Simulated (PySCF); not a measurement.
## Computed vibrations of At(CH3)I2

At(CH3)I2 (singlet). PySCF 2.14.0, RKS BP86, At def2-SVP with ECP60, C def2-SVP, H def2-SVP, I def2-SVP with ECP28; non-relativistic Hamiltonian with scalar-relativistic core potentials where named; density fitting; no spin-orbit coupling. Central differences of gradients.

```xyz
7

At   -0.0422    0.0000    0.0033
C     2.2538    0.0000   -0.1259
H     2.4970    0.0000   -1.2016
H     2.5568    0.9269    0.3916
H     2.5568   -0.9269    0.3916
I    -0.1019    3.0215    0.0049
I    -0.1019   -3.0215    0.0049
```

Run from Python with OMP_NUM_THREADS=2. Where DIIS fails, smearing, a level shift and second-order steps follow.
It took 110 s on 2 threads of Arm Neoverse V2 (shared host).

What are the harmonic wavenumbers and infrared intensities?

Modes are labelled in Cs; negative numbers are unstable modes, those under 60 cm⁻¹ near the noise; a finer grid moves soft modes by up to 10 cm⁻¹.
```json
{"cm⁻¹": "37", "km/mol": "0.1", "symmetry": "a''"}
{"cm⁻¹": "39", "km/mol": "1.6", "symmetry": "a'"}
{"cm⁻¹": "44", "km/mol": "0.7", "symmetry": "a'"}
{"cm⁻¹": "107", "km/mol": "0.1", "symmetry": "a'"}
{"cm⁻¹": "132", "km/mol": "0.4", "symmetry": "a''"}
{"cm⁻¹": "150", "km/mol": "47.1", "symmetry": "a''"}
{"cm⁻¹": "440", "km/mol": "4.6", "symmetry": "a'"}
{"cm⁻¹": "824", "km/mol": "4.2", "symmetry": "a'"}
{"cm⁻¹": "825", "km/mol": "6.0", "symmetry": "a''"}
{"cm⁻¹": "1165", "km/mol": "12.3", "symmetry": "a'"}
{"cm⁻¹": "1362", "km/mol": "14.4", "symmetry": "a'"}
{"cm⁻¹": "1376", "km/mol": "6.3", "symmetry": "a''"}
{"cm⁻¹": "3000", "km/mol": "0.0", "symmetry": "a'"}
{"cm⁻¹": "3159", "km/mol": "1.3", "symmetry": "a''"}
{"cm⁻¹": "3165", "km/mol": "3.1", "symmetry": "a'"}
```

Is this a minimum?

Yes, within the noise of the softest modes. Ideal gas at 298.15 K and 1 bar: S = 426.3 J/(mol K), Cp = 95.1 J/(mol K), H − H(0 K) = 23.2 kJ/mol (rigid rotor, harmonic modes, spin degeneracy alone; the modes under 60 cm⁻¹ make these uncertain).
